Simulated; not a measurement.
## Two structures, one formula

Two relaxed structures of CH₂F₂Si, closed shell (PBE0-D4/def2-TZVP; forces vanish, vibrations not checked).

A:

F1  (1.130, -1.413, -0.899)
C2  (0.745, -0.196, -0.486)
Si3  (-0.636, 0.214, 0.422)
F4  (-1.730, -0.805, 0.947)
H5  (1.422, 0.601, -0.787)
H6  (-0.931, 1.599, 0.804)
(Å)

B:

```tsv
atom	x (Å)	y (Å)	z (Å)
F1	0.5746	-1.9748	0.2391
C2	-0.6543	0.6539	0.3488
Si3	0.4340	-0.4780	-0.2280
F4	1.5209	-0.2575	-1.3452
H5	-0.6642	1.6607	-0.0449
H6	-1.3626	0.3943	1.1231
```

Program: an electronic-structure code. Basis: def2-TZVPP. Cores are frozen in the correlated methods. B3LYP uses VWN-RPA correlation.

Which structure is lower at CCSD(T), and by how much? (An estimate is asked for; the value comes from the calculation.)

Computed: B, by 59.65 kcal/mol (electronic energy, against the other). By their contacts, A is CH₂F₂Si ([F][CH][SiH][F]) and B is CH₂F₂Si ([CH2][Si]([F])[F]).

All methods give the same order:

| method | E(B) − E(A) (kcal/mol) |
| --- | --- |
| PBE-D4 | -53.99 |
| r2SCAN-D4 | -58.56 |
| PBE0-D4 | -56.99 |
| B3LYP-D4 | -57.17 |
| wB97M-V | -59.45 |
| HF | -62.14 |
| MP2 | -63.20 |
| CCSD | -60.57 |
| CCSD(T) | -59.65 |

T1 diagnostic: at most 0.015. The restricted Hartree–Fock reference is unstable towards an unrestricted one at one or more of these structures.

Labels in which every atom is bracketed show which atoms are joined, not bond orders.

For scale, one of the runs: CCSD(T)/def2-TZVPP, 163 basis functions, launched by `dft run in.yaml --threads 2 --pin off --events-out ev --progress --plain --max-ram 4352MiB`. Time: 39 s of wall clock on 2 CPU threads of an Arm Neoverse V1; the host was shared. Peak host memory: 1.3 GiB.
